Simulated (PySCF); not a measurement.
H₃BCl₃N (SMILES ClB(Cl)Cl.N), singlet, at a GFN2-xTB geometry.

PySCF was given this input:
```python
from pyscf import gto, scf, solvent

mol = gto.M(
    atom='''
B     0.054229   -0.037460   -0.052609
Cl    0.343587    1.744968   -0.296482
Cl    0.528869   -0.646994    1.597674
Cl   -1.584722   -0.605957   -0.610195
N     1.118449   -0.772598   -1.085050
H     1.018775   -1.786345   -1.008474
H     2.071883   -0.502434   -0.837145
H     0.917587   -0.480022   -2.042931
''',
    basis='6-31g',
    charge=0,
    spin=0,
    verbose=4,
)

mf = scf.RHF(mol)
mf = mf.PCM()
mf.with_solvent.method = 'IEF-PCM'
mf.with_solvent.eps = 8.93
mf.with_solvent.r_probe = 0.5
mf.kernel()
```

Task: What does this run give for the total energy, HOMO-LUMO gap?

Result: 
| Property | Result |
|---|---|
| total energy | -1459.399716 Ha |
| HOMO-LUMO gap | 16.45 eV |

Task: Roughly what does it cost on one core?

Result: around 20 core-seconds (rough).
